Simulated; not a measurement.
Reaction (ligand exchange at the Si–N bond): `C=C(Br)N[SiH3]` + `N=[C](O)[GaH2]` → `O/[C]([GaH2])=N/[SiH3]` + `C=C(N)Br`

Computed with an electronic-structure code on PBE0-D4/def2-TZVP structures; ΔE is electronic, products minus reactants. CCSD(T)/CBS adds triple-zeta CCSD(T) − MP2 to the extrapolated MP2 energy (def2 sets, frozen cores). DFT in def2-TZVPP. B3LYP here is the variant with VWN-RPA as its local correlation; programs differ in this. For Br, Ga outer-core shells are correlated without core-valence functions, which leaves a few kJ/mol of doubt a bond. Scalar relativity is left out up to krypton. Each species was taken in one conformer, which may not be the lowest.

Task: Is it downhill or uphill in electronic energy at CCSD(T)/CBS, and by how much? (An estimate is asked.)

Result: Computed: Downhill: ΔE = -0.12 eV.

Task: What do these levels give: r2SCAN-D4, B3LYP-D4, ωB97X-V, ωB97M-V, PBE, r2SCAN, PBE0, HF/def2-TZVPP, HF/def2-QZVPP, SCS-MP2/def2-QZVPP, HF/CBS(def2), CCSD/CBS(def2)? (An estimate is asked.)

Result: the program gave: r2SCAN-D4 -0.21, B3LYP-D4 -0.11, ωB97X-V -0.12, ωB97M-V -0.13, PBE -0.18, r2SCAN -0.21, PBE0 -0.18, HF/def2-TZVPP -0.03, HF/def2-QZVPP -0.03, SCS-MP2/def2-QZVPP -0.08, HF/CBS(def2) -0.03, CCSD/CBS(def2) -0.10 eV.

Largest T1 diagnostic among the species: 0.015.

In def2-TZVPP, CCSD(T) changes the Hartree–Fock value by −0.09 eV (the triples alone add −0.02 eV) and MP2 changes it by −0.10 eV.

Wall times of runs on species here (8 to 11 atoms): PBE0-D4/def2-TZVPP single point (4 runs), 3.6 to 4.9 s each; wB97X-V/def2-TZVPP single point (4 runs), 9.5 to 12 s each; MP2/def2-QZVPP single point (4 runs), 24 to 38 s each; CCSD(T)/def2-TZVPP single point (4 runs), 2 to 5.9 min each. They ran on 2 to 4 threads of Arm Neoverse V1 or Arm Neoverse V2. The hosts were shared, and the program was a development build.
